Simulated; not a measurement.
Program: an electronic-structure code.

The input (input.yaml):

```yaml
crystal:
  periodic: [false, false, false]
  atoms:
    - { symbol: C, position_ang: [-2.312946, -1.018138, -0.414253] }
    - { symbol: O, position_ang: [-1.262127, -0.233583, 0.11863] }
    - { symbol: B, position_ang: [-0.055396, -0.725918, 0.460449] }
    - { symbol: C, position_ang: [1.027653, 0.278963, 0.989449] }
    - { symbol: F, position_ang: [2.138614, -0.38326, 1.530245] }
    - { symbol: Ge, position_ang: [1.718196, 1.441287, -0.486617] }
    - { symbol: H, position_ang: [-2.591242, -0.627661, -1.406101] }
    - { symbol: H, position_ang: [-2.01927, -2.076785, -0.510493] }
    - { symbol: H, position_ang: [-3.191364, -0.944103, 0.246369] }
    - { symbol: H, position_ang: [0.195849, -1.904097, 0.325118] }
    - { symbol: H, position_ang: [0.61754, 0.962005, 1.756611] }
    - { symbol: H, position_ang: [2.891631, 2.275481, 0.064753] }
    - { symbol: H, position_ang: [0.601692, 2.371768, -1.003647] }
    - { symbol: H, position_ang: [2.22817, 0.554642, -1.641813] }
basis:
  gaussian: { orbitals: def2-SVP }
hamiltonian:
  xc: b3lyp
neb:
  order_check: false
  images: 2
  f_tol: 0.05
  max_iterations: 8
  initial_path: idpp
  climbing: true
  final_atoms:
    - { symbol: C, position_ang: [-2.31455822, -1.02647811, -0.37362525] }
    - { symbol: O, position_ang: [-1.2456563, -0.27716584, 0.17472172] }
    - { symbol: B, position_ang: [-0.01060637, -0.77341336, 0.38333375] }
    - { symbol: C, position_ang: [1.08716005, 0.19598692, 0.94664391] }
    - { symbol: F, position_ang: [2.24588034, -0.49114175, 1.33557807] }
    - { symbol: Ge, position_ang: [1.65080956, 1.53017435, -0.43601196] }
    - { symbol: H, position_ang: [-2.0108603, -2.06362096, -0.59434773] }
    - { symbol: H, position_ang: [-3.15272362, -1.03810449, 0.34142981] }
    - { symbol: H, position_ang: [-2.65776592, -0.54390559, -1.30278615] }
    - { symbol: H, position_ang: [0.25266389, -1.92361732, 0.1040824] }
    - { symbol: H, position_ang: [0.71892468, 0.78119236, 1.80962438] }
    - { symbol: H, position_ang: [2.84998884, 2.32209538, 0.12114904] }
    - { symbol: H, position_ang: [0.48739505, 2.48840047, -0.7634788] }
```

Command:

```bash
$ dft run input.yaml --threads 2 --pin off --max-ram 3072MiB --backend cpu --events-out ev --progress --plain --runs-dir out
```

Task: What does the program answer?

Result: The program refused the input.

```
Error: invalid value for `neb.final_atoms`: lists 13 atoms but crystal.atoms has 14 — the final endpoint must contain the same atoms in the same order
```

The B3LYP/def2-SVP path search behind this (14 atoms in its input) lasted 0.02 s of wall time on 2 threads of Arm Neoverse V1. The host was shared with other jobs. The program was a development build.
